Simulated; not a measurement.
Results at the PBE0-D4/def2-TZVP geometry: LUMO energy (PBE/def2-TZVPP) 0.22 eV; HOMO–LUMO gap (ωB97M-V/def2-TZVPP) 14.00 eV; LUMO energy (B3LYP/def2-TZVPP) 0.76 eV.

Each molecule was computed in one conformer, which needn't be the lowest.

(1) Which molecule gave them?
A. `CC(O)(F)CF`
B. `CCC(O)(F)F`
C. `FCOC(F)F`
D. `OC(F)(C(F)F)C(F)F`

Results:

(1) A. The others give `CCC(O)(F)F`: 0.33, 14.80, 0.80; `OC(F)(C(F)F)C(F)F`: -0.13, 14.49, 0.49; `FCOC(F)F`: 0.53, 15.39, 1.08.

B3LYP here is the variant with VWN-RPA as its local correlation; programs differ in this.

Wall-clock times of runs on species here: PBE0-D4/def2-TZVP vibrational analysis (3 runs), 84 s to 3.3 min each. They ran on 4 to 5 threads of AMD EPYC 7R13 or Arm Neoverse V2 (where recorded), plus one NVIDIA H100 GPU for one of the runs. Some shared hosts and GPUs; development build.
